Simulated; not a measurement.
Species: C4H8, charge 0, singlet. C4H8 (SMILES C/C=C/C).
B3LYP-D3(BJ)/def2-TZVP minimum from the program:
```xyz
12

C     -1.9511     0.1325    -0.0440
C     -0.5069     0.2933     0.3131
C      0.5069    -0.2933    -0.3131
C      1.9511    -0.1325     0.0440
H     -2.0781    -0.5365    -0.8965
H     -2.4059     1.0950    -0.2963
H     -2.5235    -0.2738     0.7952
H     -0.2899     0.9466     1.1559
H      0.2899    -0.9466    -1.1559
H      2.0781     0.5365     0.8965
H      2.5235     0.2738    -0.7952
H      2.4059    -1.0950     0.2963
```

Wanted: enthalpy of formation at 298 K (by atomisation, with harmonic B3LYP-D3(BJ) thermal terms and the atoms' measured values of the G2/97 table; no spin-orbit terms), in kcal/mol. Radicals and triplets start from unrestricted determinants; spin-orbit coupling is neglected. CBS(X,Y): correlation extrapolated as X^-3, Hartree-Fock from the larger set. A bracket is a step between two methods taken in the basis named. The functionals are non-relativistic, so their misses hold any scalar relativity. Double hybrids freeze cores in their MP2 part. 'core' is core correlation in cc-pwCVTZ, 'X2C' scalar relativity in cc-pVTZ-DK, both at CCSD(T). Where a partner has so few electrons that a lower coupled-cluster level is exact, that level stands in.

Measured: -2.7 kcal/mol, -11.2 kJ/mol (Active Thermochemical Tables 1.112 (ions: stationary electron), as tabulated in the package chemicals); atomic spin-orbit terms, which the calculations lack, would raise the computed values.

**Question.** How far off this value is PBE/def2-TZVPD, in which direction, and which of these levels come nearer: r2SCAN/def2-TZVPD, B3LYP/def2-TZVPD, PBE0/def2-TZVPD, wB97M-V/def2-TZVPD, B2PLYP/def2-TZVPD, CCSD(T)/CBS(cc-pVTZ,cc-pVQZ) + core + X2C, CCSD(T)/CBS(cc-pVTZ,cc-pVQZ) + [CCSDT(Q) - CCSD(T)]/cc-pVDZ + core + X2C?

**Answer.** PBE gives -18.8 kcal/mol, 16.1 kcal/mol below it. Errors of the others: r2SCAN/def2-TZVPD 1.1; B3LYP/def2-TZVPD 6.2; PBE0/def2-TZVPD -2.8; wB97M-V/def2-TZVPD 0.6; B2PLYP/def2-TZVPD 14.2; CCSD(T)/CBS(cc-pVTZ,cc-pVQZ) + core + X2C -0.8; CCSD(T)/CBS(cc-pVTZ,cc-pVQZ) + [CCSDT(Q) - CCSD(T)]/cc-pVDZ + core + X2C -1.4 kcal/mol. Nearer than PBE: r2SCAN/def2-TZVPD, B3LYP/def2-TZVPD, PBE0/def2-TZVPD, wB97M-V/def2-TZVPD, B2PLYP/def2-TZVPD, CCSD(T)/CBS(cc-pVTZ,cc-pVQZ) + core + X2C, CCSD(T)/CBS(cc-pVTZ,cc-pVQZ) + [CCSDT(Q) - CCSD(T)]/cc-pVDZ + core + X2C.
